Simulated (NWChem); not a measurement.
InH4O3Cl; SMILES of its parts O.[OH][In]([OH])[Cl]

```xyz
9

In     0.1852     0.0517     0.0000
Cl    -0.2757    -2.2668     0.0000
O      0.5974     1.1349     1.6758
H      0.6326     0.5685     2.4701
O      0.5974     1.1349    -1.6758
H      0.6326     0.5685    -2.4701
O     -1.6055     1.5842     0.0000
H     -1.1833     2.0177    -0.7823
H     -1.1833     2.0177     0.7823
```
Atoms are numbered in this order, from 1.

Program: NWChem. The geometry was optimised at PBE-D3(BJ)/def2-SVP. No frequency run checked for a minimum. def2 effective core potentials on In; no spin-orbit coupling. Level SCAN/def2-SVP: energy and gradient on several grids; changes count from the extra-fine grid, which is no exact limit either.

```csv
grid,size of the energy change (μHa),largest change of a gradient component (μHa/bohr),"time, medium = 1 (rough)"
xcoarse,20000,6000,about 1
coarse,10000,2000,about 1
medium,4000,300,about 1
fine,400,400,about 1
xfine,< 10,< 30,2
```
